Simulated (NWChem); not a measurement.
```csv
,SMILES,formula,geometry optimised at
A,[SiH3]O[SeH],SiH4SeO,PBE0/def2-SVP
B,C[N+]#[C-]->[Au][CH3],C3H6AuN,PBE0/def2-SVP
C,[SiH3]O[Se]I,SiH3SeOI,PBE0/def2-SVP
D,S[Se]OC,CH4OSSe,PBE0/def2-SVP
```

Problem. Rank by vertical ionisation energy (ΔSCF), lowest first, as NWChem gives it at PBE/def2-SVP; def2 core potentials past Kr. Flexible species stand in one conformer each, which need not be the lowest.

Solution. C (8.26 eV), B (8.46 eV), D (8.69 eV), A (9.04 eV)
